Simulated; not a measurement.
Reactions of C5H4Cl2F4O2Ti (`CC1=CC(C(F)(F)F)=[O+][Ti-]([F])([Cl])([Cl])[O]1`).

Program: an electronic-structure code. Geometries: PBE0-D4/def2-TZVP. ΔE: electronic, gas phase. CCSD(T)/CBS adds triple-zeta CCSD(T) − MP2 to the extrapolated MP2 energy (def2 sets, frozen cores). This one scheme is used for every species. For Mg, Ti outer-core shells are correlated without core-valence functions, which leaves a few kJ/mol of doubt a bond. Scalar relativity is left out up to krypton. Each species was taken in one conformer, which may not be the lowest.

Order these by ΔE at CCSD(T)/CBS, lowest first. (An estimate is asked.)
A. `CC1=CC(C(F)(F)F)=[O+][Ti-]([F])([Cl])([Cl])[O]1` + `[NH2][Mg][OH]` → `CC1=CC(C(F)(F)F)=[O+][Ti-]([OH])([F])([Cl])[O]1` + `[NH2][Mg][Cl]`
B. `CC1=CC(C(F)(F)F)=[O+][Ti-]([F])([Cl])([Cl])[O]1` + `[OH][Ti]([OH])([OH])[OH]` → `CC1=CC(C(F)(F)F)=[O+][Ti-]([OH])([OH])([OH])[O]1` + `[OH][Ti]([F])([Cl])[Cl]`
C. `CC1=CC(C(F)(F)F)=[O+][Ti-]([F])([Cl])([Cl])[O]1` + `[F][Ti]([F])([F])[F]` → `[F][Ti]([F])([Cl])[Cl]` + `CC1=CC(C(F)(F)F)=[O+][Ti-]([F])([F])([F])[O]1`
D. `CC1=CC(C(F)(F)F)=[O+][Ti-]([F])([Cl])([Cl])[O]1` + CH₄ → `CC1=CC(C(F)(F)F)=[O+][Ti-]([CH3])([F])([Cl])[O]1` + HCl

A (-17.3 kcal/mol), B (-4.8 kcal/mol), C (-2.8 kcal/mol), D (+36.1 kcal/mol).

Largest T1 diagnostic: 0.024, for `[F][Ti]([F])([Cl])[Cl]`.

Wall-clock times of runs on species here (2 to 21 atoms): PBE0-D4/def2-TZVP relaxation (13 runs), 0.65 to 51 s each on 2 to 11 threads, plus one NVIDIA H100 GPU for 5 of the runs; PBE0-D4/def2-TZVP vibrational analysis (8 runs), 1.5 s to 2.1 min each on 2 to 4 threads. They ran on various AMD EPYC, Arm Neoverse and Intel Xeon processors (where recorded). Some hosts were shared with other jobs. The program was a development build.
